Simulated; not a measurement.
The numbers below are computed, except where a source is named.
Species: Al. Configuration: [Ne] 3s2 3p1 (the NIST ground configuration). Level of theory: Dirac Kohn-Sham, PBE, spin-unpolarised, spherical densities, finite nucleus; open shells fill j = l - 1/2 first; Fermi nuclear charge, rms radius 3.061 fm (a radial shooting solver on a logarithmic mesh with Libxc functionals).

Spin-orbit splittings of the eigenvalues, e(l+1/2) - e(l-1/2), with zeta = 2 splitting/(2l+1) and mean radii in bohr:

| shell | occ. | splitting (eV) | zeta (eV) | <r> j=l-1/2 | <r> j=l+1/2 |
|---|---|---|---|---|---|
| 2p | 6 | 0.4413 | 0.2942 | 0.6020 | 0.6042 |
| 3p | 1 | 0.01630 | 0.01087 | 3.443 | 3.452 |

The calculation behind this took 0.09 s on one thread of Arm Neoverse V2. The host was shared with other jobs.
